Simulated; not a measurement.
Computed with an electronic-structure code on PBE0-D4/def2-TZVP structures; ΔE is electronic, products minus reactants. CBS: MP2 limit from def2 TZ/QZ plus the TZ coupled-cluster correction, frozen cores. DFT in def2-TZVPP. B3LYP here is the variant with VWN-RPA as its local correlation; programs differ in this. HSE06 is defined as in plane-wave codes. One conformer a species, not always the lowest.

Consider the ligand exchange at the Si–C bond: `C[SiH2]C(C)=S` + `BNC` → `BN(C)[SiH2]C` + `CC=S`.

```tsv
level	ΔE (kJ/mol)	difference from CCSD(T)/CBS
PBE0-D4	-32.7	6.8
B3LYP-D4	-36.9	2.6
ωB97X-V	-38.9	0.6
ωB97M-V	-38.8	0.7
PBE-QIDH	-38.2	1.3
revPBE	-28.1	11.4
r2SCAN0	-37.5	2.0
HSE06	-32.7	6.8
HF/def2-TZVPP	-49.0	-9.5
MP2/def2-QZVPP	-40.9	-1.4
CCSD(T)/CBS	-39.5	0
```

Largest T1 diagnostic among the species: 0.016.

From BLYP to BHLYP (50 % exact exchange), in def2-TZVPP and without D4, ΔE moves by −8.7 kJ/mol. At CCSD(T), def2-SVP lies +5.4 kJ/mol from the extrapolated value and def2-TZVPP −1.7 kJ/mol.

CCSD(T)/CBS has its own doubt, a few kJ/mol and more with outer-core shells, so smaller differences from it don't rank the levels.

Wall times of runs on species here (7 to 15 atoms): PBE0-D4/def2-TZVPP single point (4 runs), 0.85 to 3.3 s each; PBE0-D4/def2-TZVP vibrational analysis (4 runs), 28 s to 3.4 min each. They ran on 4 threads of Arm Neoverse V1 or Arm Neoverse V2 (where recorded). Some hosts were shared with other jobs. The program was a development build.
